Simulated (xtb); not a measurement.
Cl₄Te (SMILES Cl[Te](Cl)(Cl)Cl), singlet, at a GFN2-xTB geometry. Base run: xtb with GFN1-xTB.

xtb was given this input:
```
$ xtb mol.xyz --gfn 1 --chrg 0 --uhf 0 --json

# file mol.xyz
5

Te    -0.00534842     0.01223355     0.48327654
Cl     1.16596908    -1.49075955    -0.82644836
Cl     1.90421897     1.50336856     0.12041395
Cl    -1.14657041     1.44638856    -0.92639152
Cl    -1.90725777    -1.49641785     0.15416827
```

Each row names what was changed in the base input (with any setting that the change needs).

```csv
change,ΔE vs base (kcal/mol),SCF cycles,dipole (D)
base,0.000,9,2.05
charge = -1; multiplicity = 2,-149.2,9,-
charge = 1; multiplicity = 2,347.2,11,-
charge = 1; multiplicity = 4,440.8,13,-
charge = 2; multiplicity = 1,808.3,20,-
charge = 0; multiplicity = 3,92.5,9,2.13
charge = 0; multiplicity = 5,202.6,11,1.70
```

All states are at the same geometry, so the differences are vertical. In GFN-xTB differences between charges lack an empirical shift and aren't ionisation energies, and spin states lack spin polarisation.
